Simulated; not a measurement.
Values are calculated unless marked as measured or tabulated.
Species: Fl. Configuration: [Rn] 5f14 6d9.5 7s2 7p2 7d0.5 (fractional occupations, a model configuration). Code: a radial shooting solver on a logarithmic mesh with Libxc functionals. Model: Dirac Kohn-Sham, exchange-only PBE, spin-unpolarised, spherical densities, finite nucleus; open shells are shared between the two j in proportion to 2j + 1; Fermi nuclear charge, rms radius 6.1 fm (estimated from 0.836 A^(1/3) + 0.57 fm).

Unscreened Slater integrals over Kohn-Sham orbitals (eV). Large and small components are both included.

integral,value
"F0(7d5/2,7d5/2)",1.7594
"F2(7d5/2,7d5/2)",0.83252
"F4(7d5/2,7d5/2)",0.52144
"F0(7d5/2,7d3/2)",1.8087
"F2(7d5/2,7d3/2)",0.85086
"G2(7d5/2,7d3/2)",0.84988
"G4(7d5/2,7d3/2)",0.53168
"F0(7d5/2,7p3/2)",2.4123
"F2(7d5/2,7p3/2)",0.50231
"G1(7d5/2,7p3/2)",0.32189
"G3(7d5/2,7p3/2)",0.19266
"F0(7d5/2,7p1/2)",2.4377
"G3(7d5/2,7p1/2)",0.057645
"F0(7d3/2,7d3/2)",1.8630
"F2(7d3/2,7d3/2)",0.87442
"F0(7d3/2,7p3/2)",2.5607
"F2(7d3/2,7p3/2)",0.58547
"G1(7d3/2,7p3/2)",0.42122
"G3(7d3/2,7p3/2)",0.24941
"F0(7d3/2,7p1/2)",2.5942
"G1(7d3/2,7p1/2)",0.13175
"F0(7p3/2,7p3/2)",6.6388
"F2(7p3/2,7p3/2)",3.5151
"F0(7p3/2,7p1/2)",7.6206
"G2(7p3/2,7p1/2)",3.2552
"F0(7p1/2,7p1/2)",9.4185

The run behind this took 0.29 s of wall time on one thread of Intel Xeon Platinum 8488C. The host was shared with other jobs, which can slow a run.
